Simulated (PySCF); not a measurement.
Distorted geometries of Ce(CH3)3

Ce(CH3)3 (singlet in the valence; each metal's 4f electrons, 1 of them, lie in its core potential, out of spins and levels). PySCF 2.14.0, RKS B3LYP, Ce lcecp-1-SVP with ECP47, C def2-SVP, H def2-SVP; non-relativistic Hamiltonian with scalar-relativistic core potentials where named; density fitting; no spin-orbit coupling. Relaxed geometry:

```xyz
13

Ce    0.0000    0.0000   -0.9391
C     2.2929    0.0009    0.0340
H     3.0858    0.2655   -0.6961
H     2.3752    0.7338    0.8609
H     2.5667   -0.9868    0.4557
C    -1.1473    1.9852    0.0340
H    -1.7728    2.5396   -0.6961
H    -1.8231    1.6901    0.8609
H    -0.4288    2.7162    0.4557
C    -1.1457   -1.9862    0.0340
H    -1.3130   -2.8051   -0.6961
H    -0.5522   -2.4239    0.8609
H    -2.1380   -1.7295    0.4557
```

Order these distorted geometries by energy above the relaxed one, lowest first.
A.
```xyz
13

Ce    0.2022   -0.0859   -0.9590
C     2.3432   -0.0988    0.1478
H     3.2220    0.1161   -0.9378
H     2.4715    0.9028    1.0202
H     2.5097   -0.8679    0.4731
C    -1.2167    2.0807   -0.0052
H    -1.8144    2.7938   -0.8000
H    -1.8420    1.6322    0.8095
H    -0.5675    2.7428    0.4968
C    -1.2771   -2.0173    0.0193
H    -1.3181   -2.8113   -0.4584
H    -0.5584   -2.5002    0.7680
H    -2.1544   -1.8871    0.4500
```
B.
```xyz
13

Ce   -0.0783   -0.1195   -0.9326
C     2.3127    0.0260   -0.0346
H     3.1594    0.2517   -0.7622
H     2.3397    0.6774    0.8247
H     2.4995   -0.9409    0.5000
C    -1.1895    1.8941    0.0670
H    -1.8131    2.4570   -0.8228
H    -1.8552    1.7025    0.7873
H    -0.4450    2.8858    0.3951
C    -1.2038   -2.0106    0.1769
H    -1.2497   -2.6567   -0.5988
H    -0.5082   -2.4639    0.8524
H    -1.9685   -1.7028    0.5718
```
C.
```xyz
13

Ce    0.0429   -0.0370   -0.9310
C     2.2934    0.0102    0.0464
H     3.0505    0.2524   -0.6626
H     2.3879    0.7423    0.8452
H     2.5806   -1.0102    0.4468
C    -1.1281    1.9331    0.0429
H    -1.7968    2.5798   -0.7225
H    -1.8585    1.7315    0.8350
H    -0.4200    2.7620    0.5070
C    -1.1409   -2.0163    0.0027
H    -1.3440   -2.7950   -0.6949
H    -0.5453   -2.4318    0.8574
H    -2.1219   -1.7208    0.4522
```

C (0.32 eV), B (2.09 eV), A (5.10 eV).

Which forces (eV/Å) act in the one that lies 2.09 eV up?


```
Ce   0.59  0.69  0.16
C   -0.12 -1.08 -0.78
H   -0.65 -0.21  0.84
H    0.11  1.19  0.43
H    0.20 -0.09 -0.63
C    3.82  4.51 -4.79
H    1.05 -1.30  1.64
H   -3.03 -0.64  3.56
H   -1.87 -2.83 -0.53
C    9.58 -0.40 -2.53
H   -0.95 -2.59 -3.06
H    0.60 -0.37  1.11
H   -9.32  3.11  4.60
```
Forces carry noise of the integration grid, about 0.01 to 0.03 eV/Å.

An lcecp potential fixes the number of 4f electrons, so in runs with it no electron can move into or out of that shell.

Cost: 4 timed runs behind this (inputs of 13 atoms) took 9.6 s to 2.4 min of wall time each, on 2 threads of Intel Xeon Platinum 8259CL (Skylake/Cascade Lake). The hosts were shared with other jobs.
